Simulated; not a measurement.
Intended: CNO, doublet (typed; the unrestricted solution is spin-contaminated), geometry from GFN2-xTB, CCSD/3-21G run with an electronic-structure code.

Input for the program:
Input:
```yaml
crystal:
  periodic: [false, false, false]
  atoms:
    - {symbol: O, position_ang: [-0.00000000, -0.00000000, -1.11938575]}
    - {symbol: C, position_ang: [0.00000000, 0.00000000, 0.04267568]}
    - {symbol: N, position_ang: [0.00000000, 0.00000000, 1.24271884]}
basis:
  gaussian:
    orbitals: 3-21G.json
magnetization: {spin_polarized: true, initial_magnetization: 1}
correlation: {method: ccsd}
accuracy: tight
```
The basis file holds 3-21G in the JSON format of the Basis Set Exchange.

What the program printed (banner, timings and long lists left out):

```
Error: YAML parse error: error: line 12 column 1: unknown variant `tight`, expected one of low, medium, high
  --> <input>:12:1
   |
10 | magnetization: {spin_polarized: true, initial_magnetization: 1}
11 | correlation: {method: ccsd}
12 | accuracy: tight
   | ^ unknown variant `tight`, expected one of low, medium, high
```

**Question.** Find the mistake and give the fix.

**Answer.** accuracy has a value that isn't offered. The program stops before any SCF cycle: `Error: YAML parse error: error: line 12 column 1: unknown variant 'tight', expected one of low, medium, high`. Mend: low, medium or high.
```diff
 correlation: {method: ccsd}
-accuracy: tight
```
The mended run converges to -166.47569 Eh.
